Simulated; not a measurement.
Relaxation of C₄H₉FGe (15 atoms, charge 0, multiplicity 1), to a largest force component of 0.02 eV/Å in at most 50 steps.

All numbers below come from RHF/def2-SVP.

```xyz
15
Properties=species:S:1:pos:R:3:forces:R:3
C -0.282 -0.691 1.671 -1.42 -3.32 4.71
C 0.440 -0.076 0.730 6.64 7.03 -2.86
C 1.475 0.911 1.110 -4.01 -1.43 -4.45
F 1.004 2.027 1.713 0.56 -0.28 1.75
Ge 0.195 -0.533 -1.145 0.97 -0.14 -0.63
C -1.609 -0.021 -1.672 -1.19 0.31 0.72
H -1.071 -1.357 1.380 -0.46 -0.21 0.34
H -0.166 -0.392 2.704 -1.54 1.34 0.44
H 0.663 -1.211 1.827 -0.34 -2.45 0.05
H 2.083 1.242 0.256 0.07 -0.09 0.57
H 0.383 -2.050 -1.295 -0.06 -0.11 -0.21
H 1.236 0.250 -1.985 -0.15 -0.29 0.16
H -1.803 1.079 -1.542 0.22 -1.18 -0.06
H -1.779 -0.280 -2.724 0.06 0.04 0.17
H -2.345 -0.610 -1.051 0.65 0.77 -0.71
```

Where does it end, and by what steps?

It converged. After 17 steps the energy has fallen by 4.205 eV; F4 moved furthest, 0.91 Å.

| step | energy less start (eV) | largest force component (eV/Å) | accepted |
| --- | --- | --- | --- |
| 0 | 0.0000 | 7.031 | yes |
| 1 | -2.3352 | 4.618 | yes |
| 2 | -3.3964 | 4.242 | yes |
| 3 | -3.8398 | 2.487 | yes |
| 4 | -4.1013 | 1.086 | yes |
| 5 | -4.1343 | 0.610 | yes |
| 6 | -4.1807 | 0.210 | yes |
| 7 | -4.1880 | 0.116 | yes |
| 8 | -4.1912 | 0.070 | yes |
| 9 | -4.1930 | 0.204 | yes |
| 10 | -4.1846 | 0.242 | no |
| 11 | -4.1995 | 0.097 | yes |
| 12 | -4.2015 | 0.126 | yes |
| 13 | -4.2033 | 0.066 | yes |
| 14 | -4.2029 | 0.147 | no |
| 15 | -4.2040 | 0.089 | yes |
| 16 | -4.2048 | 0.064 | yes |
| 17 | -4.2051 | 0.019 | yes |

```xyz
15
Properties=species:S:1:pos:R:3
C -0.203 -0.687 1.770
C 0.518 0.064 0.673
C 1.337 1.066 0.929
F 1.592 1.500 2.156
Ge 0.250 -0.452 -1.199
C -1.622 -0.198 -1.732
H -1.286 -0.639 1.630
H 0.029 -0.282 2.754
H 0.077 -1.744 1.761
H 1.886 1.633 0.190
H 0.633 -1.934 -1.368
H 1.177 0.407 -2.075
H -1.912 0.848 -1.621
H -1.763 -0.488 -2.775
H -2.287 -0.807 -1.118
```

Whether the end is a true minimum wasn't checked by a vibrational analysis.

Run time: 76 s on 2 threads of Arm Neoverse V1, with other jobs on the host, peak memory 0.44 GiB.
